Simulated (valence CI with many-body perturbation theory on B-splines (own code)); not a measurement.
**Questions on Sg²⁴⁺**

Computed by configuration interaction combined with many-body perturbation theory (CI+MBPT): four valence electrons over a frozen Dirac-Fock core [Xe] 4f14 5d10, a basis of 8 s, 8 p, 9 d, 9 f, 6 g, 3 h, 2 i functions for each j, with the one-electron correlation potential Σ1, the two-electron term Σ2, the three-electron term Σ3, Breit, model QED; selected CI, second order for the rest, scaled by the run's own slope (own B-spline code, finite nucleus).

No measured levels were compared; by estimate terms of the open shell hold to a few per cent of their energy, and close levels can change places; configurations with another count of f electrons can be misplaced by thousands of cm⁻¹. Core correlation moves these levels by up to 20000 cm⁻¹, and in measured spectra 5 to 20 % of such shifts remained as error; rates that hang on mixing are uncertain with them. The start configuration was taken from a lighter ion of the sequence.

Levels are named by their leading jj configuration (3d3/2^4 stands for four electrons in 3d with j = 3/2), which in mixed levels can hold well under half, so a name can repeat and another be missing.

Rates and lifetimes use the calculated energies. Strong lines usually hold to 10 to 20 %, long lifetimes can be off by a factor of two.

(1) What is the ground level?

(2) How well does LS coupling describe the low levels?

(3) Where does the other parity begin?

(4) What is the ionisation energy?

(5) Name the longest-lived excited levels whose lifetime is computed, and their main decay.

Results:

(1) (5f5/2^2 6s^2) J=4, composition 81 % 5f2 6s2 3H + 16 % 5f2 6s2 1G, g = 0.838.

(2) Among the lowest 20 levels the leading LS term, summed over configurations, holds 61 % on average. For single configurations the figures are 61 % in LS and 92 % in jj coupling. Terms mix most in the J = 2 level at 67486 cm⁻¹, where the leading one holds 30 %.

(3) At (5f5/2^3 6s) J=4, 37796 cm⁻¹.

(4) 585.03 eV.

(5) (5f5/2^2 6s^2) J=2 at 12986 cm⁻¹ lives 657 s, mostly by E2 to (5f5/2^2 6s^2) J=4; (5f5/2^2 6s^2) J=0 at 49111 cm⁻¹ lives 1.04 s, mostly by E2 to (5f5/2^2 6s^2) J=2; (5f5/2^2 5f7/2 6s) J=8 at 110840 cm⁻¹ lives 20.3 ms, mostly by M1 to (5f5/2^2 5f7/2 6s) J=7.

Cost: the calculation behind this took 9.2 min of wall time on one thread of Intel Xeon at 2.3 GHz. The host was shared with other jobs.
